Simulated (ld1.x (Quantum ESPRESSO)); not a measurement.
## Pseudopotential generation for phosphorus (P): PAW, PBE, scalar-relativistic.

ld1.x (Quantum ESPRESSO) 7.5 input, shortened:

```
&input
   title='P', zed=15., rel=1, dft='PBE', iswitch=3,
   config='[Ne] 3s2 3p3'
 /
 &inputp
   pseudotype=3, lpaw=.true., tm=.true., lloc=-1, rcloc=1.25,
   nlcc=.true., new_core_ps=.true.,
   which_augfun='BESSEL', rmatch_augfun=1.05
 /
4
3S  1  0   2.00   0.00  0.95  1.25  0.0
3S  1  0   0.00  -0.60  0.95  1.25  0.0
3P  2  1   3.00   0.00  1.25  1.75  0.0
3P  2  1   0.00   0.50  1.25  1.75  0.0
 &test
   configts(1)='3s2 3p3'
 /
```

All-electron outer shells of the reference configuration (PBE, scalar-relativistic, ld1.x):

```
shell  level (eV)  outermost node (bohr)  outermost maximum (bohr)
   2s     -173.99                   0.14                      0.42
   2p     -124.49                      –                      0.36
   3s      -13.97                   0.65                      1.58
   3p       -5.51                   0.64                      1.83
```

(1) Is a potential produced?

## Answers

(1) No. ld1.x (Quantum ESPRESSO) 7.5 stopped with "new_paw_hamiltonian: negative rho": the spherical valence density built from the smooth waves and the augmentation charge turned negative at some radius.

The run behind this lasted 0.1 s of wall time on one thread (processor not recorded).
